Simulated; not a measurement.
Isolated molecules relaxed with PBE0-D4/def2-TZVP; ΔE leaves out vibrations. CBS: MP2 limit from def2 TZ/QZ plus the TZ coupled-cluster correction, frozen cores. This one scheme is used for every species. DFT in def2-TZVPP. Scalar relativity is left out up to krypton. Each species was taken in one conformer, which may not be the lowest.

`N[PH][AlH2]` + `[F][ZnH]` → `N[PH][Zn][F]` + `[AlH3]`  (formal exchange of groups at a P–Al bond)

(1) Is it downhill or uphill in electronic energy at CCSD(T)/CBS, and by how much? (Best estimate.)

(2) What do these levels give: r2SCAN-D4, PBE0-D4, ωB97M-V, HF/def2-SVP, CCSD(T)/def2-TZVPP, SCS-MP2/def2-QZVPP? (Best estimate.)

Largest T1 diagnostic among the species: 0.018.

Answers

(1) Computed: Uphill: ΔE = +4.0 kJ/mol.

(2) The calculation gave: r2SCAN-D4 7.7, PBE0-D4 8.2, ωB97M-V 5.8, HF/def2-SVP 2.2, CCSD(T)/def2-TZVPP 11.8, SCS-MP2/def2-QZVPP 3.2 kJ/mol.

In def2-TZVPP, CCSD(T) changes the Hartree–Fock value by +7.4 kJ/mol (the triples alone add +0.5 kJ/mol) and MP2 by +4.4 kJ/mol. Leaving LDA and LC-ωPBE aside and taking each functional with its dispersion term where it has one, the values, not all of them listed here, spread over 9.7 kJ/mol, from BLYP-D4 to PBE-QIDH. LDA lies +5.0 kJ/mol from PBE without D4.

Wall times of runs on species here (3 to 8 atoms): CCSD(T)/def2-SVP single point (2 runs), 0.15 to 1.3 s each; PBE0-D4/def2-TZVP vibrational analysis (4 runs), 6 s to 2.5 min each. They ran on 2 threads of various AMD EPYC and Arm Neoverse processors (where recorded). Some hosts were shared, and the program was a development build.
